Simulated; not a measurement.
The mean radii <r> (bohr) of the occupied orbitals of an atom or ion are listed with their occupations. Calculated with a radial shooting solver on a logarithmic mesh with Libxc functionals: scalar-relativistic Kohn-Sham, PBE, spin-polarised, spherical densities, point nucleus.

orbital  occ.      <r>
1s up       1  0.01408
1s down     1  0.01408
2s up       1  0.05918
2s down     1  0.05918
2p up       3  0.05487
2p down     3  0.05487
3s up       1   0.1527
3s down     1   0.1527
3p up       3   0.1565
3p down     3   0.1565
3d up       5   0.1422
3d down     5   0.1422
4s up       1   0.3316
4s down     1   0.3316
4p up       3   0.3565
4p down     3   0.3565
4d up       5   0.3707
4d down     5   0.3707
4f up       7   0.3703
4f down     7   0.3702
5s up       1   0.6977
5s down     1   0.6973
5p up       3   0.7860
5p down     3   0.7854
5d up       5   0.9328
5d down     5   0.9317
6s up       1    1.546
6s down     1    1.546
6p up       3    1.888
6p down     3    1.884
7s up       1    3.593
5f up       1    1.628

Name the element and its charge. Open shells, if any, are filled with parallel spins first.

Answer. Z = 90, thorium, charge +2: Th2+ in [Rn] 5f1 7s1. The 1s radius gives Z: for a bare nucleus <r> = (2 gamma + 1)/(2Z) with gamma = sqrt(1 - (Z/c)^2), 0.01393 bohr for Z = 90, and screening makes it slightly larger (0.01408 here). The occupations add up to 88, and the charge is Z minus that.

The calculation behind this needed 0.41 s on one thread (processor not recorded).
